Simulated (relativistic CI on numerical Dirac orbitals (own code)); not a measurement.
Computed by Dirac-Coulomb-Breit CI, orbitals from a KLI potential per configuration, model QED, unscaled Slater integrals (own radial code, finite nucleus).

CI space (outside the closed core [Kr] 4d10): 4f¹⁴5s²5p⁵, 4f¹⁴5s²5p⁴5d, 4f¹⁴5s5p⁶, 4f¹⁴5s²5p⁴5f, 4f¹⁴5s5p⁵5d, 4f¹⁴5s²5p⁴5g, 4f¹⁴5s5p⁵5f, 4f¹⁴5s²5p³5d5f, 4f¹⁴5s5p⁵5g, 4f¹⁴5s²5p⁴6s, 4f¹³5s²5p⁶, 4f¹⁴5s5p⁴5d², 4f¹⁴5p⁶5d, 4f¹⁴5s²5p⁴6p, 4f¹⁴5p⁶5f, 4f¹⁴5s²5p³5f6s, 4f¹⁴5s5p⁴5d6s, 4f¹⁴5s²5p⁴6d, 4f¹⁴5p⁶6s, 4f¹⁴5s5p⁵6s, 4f¹³5s²5p⁵5d, 4f¹⁴5s²5p³5f5g, 4f¹⁴5s5p⁴5d5g, 4f¹⁴5p⁶5g, 4f¹⁴5p⁵5d², 4f¹⁴5p⁴5d³, 4f¹⁴5p⁴5d²5f, 4f¹⁴5p⁴5d²5g, 4f¹⁴5s²5p³5d6s, 4f¹⁴5s²5p²5d²6s, 4f¹⁴5s²5p²5d5f6s, 4f¹⁴5s5p³5d²6s, 4f¹⁴5s²5p²5d5g6s, 4f¹⁴5s5p³5d5f6s, 4f¹⁴5s²5p³6s², 4f¹⁴5s²5p²5d6s², 4f¹⁴5s²5p²5f6s², 4f¹⁴5s5p³5d6s², 4f¹⁴5s²5p²5g6s², 4f¹⁴5s5p³5f6s². Double excitations out of closed p, d and f shells are left out; levels of such configurations are missing from the list, as are those of other unlisted configurations, and high levels can miss mixing partners. These lack a partner that the ground configuration has and come out too high: 4f¹⁴5s²5p⁴6s, 4f¹³5s²5p⁶, 4f¹⁴5s²5p⁴6p, 4f¹⁴5s²5p⁴6d, 4f¹³5s²5p⁵5d.

At this charge energies of transitions that change n are usually good to better than 1 %, and those within a shell (Δn = 0) to a few per cent.

Outline of the computed level scheme of Mc XLIX. Lowest level of each configuration: 4f¹⁴5s²5p⁵ ²P°3/2 at 0.000 eV; 4f¹⁴5s²5p⁴5d ⁴D3/2 at 172.079 eV; 4f¹⁴5s5p⁶ ²S1/2 at 440.504 eV; 4f¹⁴5s²5p⁴5f ²F°5/2 at 452.575 eV; 4f¹⁴5s²5p⁴6s ⁴P5/2 at 568.184 eV; 4f¹⁴5s5p⁵5d ⁴P°1/2 at 611.759 eV.

Some strong electric-dipole decays among the lowest 45 levels: 4f¹⁴5s²5p⁴5d ²P1/2 → 4f¹⁴5s²5p⁵ ²P°3/2 (1.6e+13 s⁻¹); 4f¹⁴5s²5p⁴5d ²D5/2 → 4f¹⁴5s²5p⁵ ²P°3/2 (1.2e+13 s⁻¹); 4f¹⁴5s²5p⁴5d ²P3/2 → 4f¹⁴5s²5p⁵ ²P°3/2 (1.1e+13 s⁻¹); 4f¹⁴5s²5p⁴6s ²P3/2 → 4f¹⁴5s²5p⁵ ²P°3/2 (1.1e+13 s⁻¹); 4f¹⁴5s5p⁶ ²S1/2 → 4f¹⁴5s²5p⁵ ²P°3/2 (6.0e+12 s⁻¹); 4f¹⁴5s²5p⁴6s ²S1/2 → 4f¹⁴5s²5p⁵ ²P°3/2 (5.7e+12 s⁻¹); 4f¹⁴5s²5p⁴5d ²P1/2 → 4f¹⁴5s²5p⁵ ²P°1/2 (3.6e+12 s⁻¹); 4f¹⁴5s5p⁵5d ⁴P°1/2 → 4f¹⁴5s²5p⁴5d ⁴D3/2 (2.9e+12 s⁻¹).

LS names give the leading component of a level, which can be under half, so a name can repeat, a term be missing and a line seem to break the LS rules.

The run behind this needed 8 s of wall time on one thread of Intel Xeon 6975P-C (Granite Rapids). The host was shared, so the time is rough.
